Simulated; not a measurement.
Reactions of C2H6AlFO, SMILES `CC(F)[O][AlH2]`.

Computed with an electronic-structure code on PBE0-D4/def2-TZVP structures; ΔE is electronic, products minus reactants. CBS: MP2 limit from def2 TZ/QZ plus the TZ coupled-cluster correction, frozen cores. This one scheme is used for every species. Functionals use def2-TZVPP. B3LYP here is the variant with VWN-RPA as its local correlation; programs differ in this. def2 core potentials past Kr. For Sb, Se outer-core shells are correlated without core-valence functions, which leaves a few kJ/mol of doubt a bond. Scalar relativity is left out up to krypton. One conformer a species, not always the lowest. Close contacts that the SMILES don't draw, and that count in the energies: Se···Al 2.66 Å in `[AlH2][O]C[SeH]`.

| reaction | CCSD(T)/CBS(def2) (kJ/mol) |
| --- | --- |
| `CC(F)[O][AlH2]` → `[CH3][Al]([F])[CH2]O` | ? |
| `CC(F)[O][AlH2]` + H₂ → `CC[O][AlH2]` + H–F | -52 |
| `CC(F)[O][AlH2]` → `C[CH2][Al]([OH])[F]` | -303 |
| `CC(F)[O][AlH2]` + `[CH3][SbH][SH]` → `[CH3][SbH][S][AlH2]` + `CC(O)F` | 7 |
| `CC(F)[O][AlH2]` + `OC[SeH]` → `[AlH2][O]C[SeH]` + `CC(O)F` | -20 |
| `CC(F)[O][AlH2]` → `CO[CH2][AlH][F]` | ? |
| `CC(F)[O][AlH2]` → `C[O][AlH][CH2]F` | 60 |

Question: Fill in the missing values. (An estimate is asked.)

Answer: The calculation gave: `CC(F)[O][AlH2]` → `[CH3][Al]([F])[CH2]O`: -93.6 kJ/mol; `CC(F)[O][AlH2]` → `CO[CH2][AlH][F]`: -7.9 kJ/mol.

Largest T1 diagnostic: 0.013, for `[CH3][SbH][S][AlH2]`.

Wall-clock times of runs on species here (2 to 11 atoms): PBE0-D4/def2-TZVPP single point (13 runs), 0.05 to 10 s each; PBE0-D4/def2-TZVP relaxation (13 runs), 0.15 s to 2.2 min each; PBE0-D4/def2-TZVP vibrational analysis (10 runs), 0.15 s to 3.9 min each; CCSD(T)/def2-TZVPP single point (13 runs), 0.1 s to 3.8 min each. They ran on 2 to 4 threads of various Arm Neoverse and Intel Xeon processors (where recorded). Some hosts were shared, and the program was a development build.
